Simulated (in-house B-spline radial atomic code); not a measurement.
Successive ionisation energies of polonium; each step leads to the configuration of the next row (after the last: [He] 2s2 2p1/2(2)). Dirac energy differences include first-order Breit, QED and recoil terms. NIST's values go from ground level to ground level; the uncertainty of those that are theory runs from under 0.1 % in few-electron ions to several per cent in heavy many-electron ones. Computed with a radial B-spline atomic code at the basis-set limit: Dirac-Hartree-Fock, jj configuration that fills j = l - 1/2 first, finite nuclei.

A number in brackets counts the electrons of a j subshell.

```csv
ion,configuration,ionisation energy (eV),tabulated value (eV),tabulated kind,computed minus tabulated (eV),highest orbital,largest mean radius (bohr)
Po72+,[Ne] 3s2,9549.3,9550,tabulated theory,-1,3s1/2,0.1549
Po73+,[Ne] 3s1,9707.3,9710,tabulated theory,-3,3s1/2,0.15432
Po74+,[He] 2s2 2p6,20666.1,20670,tabulated theory,-4,2p3/2,0.063662
Po75+,[He] 2s2 2p1/2(2) 2p3/2(3),21060.8,21050,tabulated theory,11,2p3/2,0.063429
Po76+,[He] 2s2 2p1/2(2) 2p3/2(2),21458.8,21470,tabulated theory,-11,2p3/2,0.063198
Po77+,[He] 2s2 2p1/2(2) 2p3/2(1),21860.1,21860,tabulated theory,0,2p3/2,0.062967
```

Question: Where is the largest jump?

Answer: From Po73+ to Po74+, by a factor of 2.13 (9707.3 to 20666 eV); the highest orbital goes from 3s1/2 to 2p3/2.

Timing: 7 timed runs behind this took 0.12 to 0.64 s of wall time each (median 0.18 s), on one thread (processor not recorded).
